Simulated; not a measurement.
Db2+, configuration [Hg] 5f14 6p5.5 6d2 7s1 7d0.5 (fractional occupations, a model configuration). Method: scalar-relativistic Kohn-Sham, OLYP, spin-polarised, spherical densities, point nucleus; open shells are filled with parallel spins first (spin-orbit coupling, left out, can overturn this in heavy ions); computed with a radial shooting solver on a logarithmic mesh with Libxc functionals.

Normalised radial functions P(r) = r R(r), r in bohr:

r	7d up
0.0004781	0.0000
0.0007913	0.0000
0.001299	0.0000
0.002151	0.0000
0.003561	0.0002
0.005847	0.0006
0.009679	0.0021
0.01602	0.0070
0.02631	0.0198
0.04355	0.0453
0.07209	0.0647
0.1184	0.0178
0.196	-0.0818
0.3244	-0.0103
0.5327	0.1325
0.8818	-0.0540
1.46	-0.2525
2.397	-0.0298
3.968	0.4051
6.568	0.4134
10.79	0.1001
17.85	0.0024

7d up: eigenvalue -7.386 eV, 4 radial nodes at r = 0.129, 0.333, 0.804, 2.48 bohr, <r> = 5.64 bohr, 90 % of the charge inside 8.11 bohr.

Timing: the calculation behind this took 0.49 s of wall time on one thread (processor not recorded).
